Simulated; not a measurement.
Species: Ra82+. Configuration: [He] 2s2 2p2.

Method: Dirac Kohn-Sham, BLYP, spin-unpolarised, spherical densities, finite nucleus; open shells fill j = l - 1/2 first; Fermi nuclear charge, rms radius 5.7211 fm; computed with a radial shooting solver on a logarithmic mesh with Libxc functionals.

Energy parts (Ry):
total: -25845.1730
kinetic: 34078.0205
electron-nucleus: -60618.9989
Hartree: 934.9735
exchange-correlation: -239.1682

Orbitals (lengths in bohr, moments of r in powers of bohr; <r^-3> diverges for s and p1/2):
orbital,occ.,eigenvalue (Ry),<r^-3>,<r^2>,<r^4>,<1/r>,small-component weight
1s1/2,2,-8385.864,-,0.0002949,2.445e-07,113.6,1.15e-01
2s1/2,2,-2065.579,-,0.004137,0.00002993,29.40,2.84e-02
2p1/2,2,-2036.740,-,0.002835,0.00001678,29.27,2.83e-02
2p3/2,0,-1792.772,32680,0.003872,0.00002876,22.40,2.47e-02

The highest occupied level is 2p1/2 at -27711 eV. Summed over all electrons, <r^2> = 0.01453 bohr^2, which gives a Langevin (diamagnetic) susceptibility term of -0.0115 x 10^-6 cm^3/mol. The electron density at the nucleus is 4.282e+06 e/bohr^3.

Timing: the run behind this took 0.03 s of wall time on one thread (processor not recorded).
